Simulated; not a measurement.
Species: Pb III. Configuration: [Hg] (the NIST ground configuration). Method: scalar-relativistic Kohn-Sham, LDA (Slater exchange, VWN5 correlation), spin-unpolarised, spherical densities, finite nucleus; Fermi nuclear charge, rms radius 5.5012 fm; computed with a radial shooting solver on a logarithmic mesh with Libxc functionals.

Radial electron density D(r) = 4 pi r^2 rho(r):

r (bohr),D(r) (e/bohr)
0.001613,24.03
0.001893,29.66
0.002221,36.30
0.002606,44.00
0.003059,52.75
0.003589,62.42
0.004246,73.29
0.004983,83.86
0.005847,94.01
0.006862,103.0
0.008052,109.8
0.00945,113.8
0.01109,114.5
0.01301,112.1
0.01539,107.4
0.01807,103.1
0.0212,101.6
0.02488,105.6
0.02919,116.0
0.03426,131.2
0.0402,146.3
0.04718,154.9
0.05581,152.4
0.06549,140.2
0.07686,126.6
0.09019,121.7
0.1058,129.6
0.1242,142.2
0.1458,144.5
0.1711,127.9
0.2023,99.91
0.2375,83.28
0.2787,85.67
0.327,95.77
0.3837,95.04
0.4503,77.75
0.5285,54.09
0.6202,36.60
0.7336,28.32
0.8609,25.06
1.01,21.38
1.186,16.31
1.391,11.19
1.633,7.124
1.916,4.294
2.248,2.419
2.66,1.177
3.121,0.5015
3.663,0.1720
4.298,0.04506
5.044,0.008553
5.919,0.001112

D(r) has 4 maxima, at r = 0.0106, 0.0495, 0.138, 0.351 bohr, and minima at 0.0207, 0.0881, 0.251 bohr, inside which lie 1.88, 10.95, 30.09 electrons.

Timing: the run behind this took 6.2 s on one thread (processor not recorded).
